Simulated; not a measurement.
The numbers below are computed, except where a source is named.
Ionisation of Rn2+, [Hg] 6p4, to Rn3+, [Hg] 6p3, under several functionals. Dirac Kohn-Sham, spin-unpolarised, spherical densities, finite nucleus; open shells fill j = l - 1/2 first; a radial shooting solver on a logarithmic mesh with Libxc functionals. Known Delta-SCF values: HCTH/407 28.312 eV; BP86 28.267 eV; exchange-only PBE 27.083 eV. What does LDA (Slater exchange, Perdew-Wang correlation) give, and what is its highest occupied eigenvalue?

Answer. 28.385 eV by Delta-SCF; the 6p3/2 eigenvalue is -23.727 eV. NIST: 29 eV (semi-empirical).

Beside tabulated values, note that spin-unpolarised runs miss the spin-polarisation part of the exchange energy of open shells.

Run times: 10 timed runs behind this needed 0.13 to 0.14 s of wall time each (median 0.14 s), on one thread (processor not recorded).
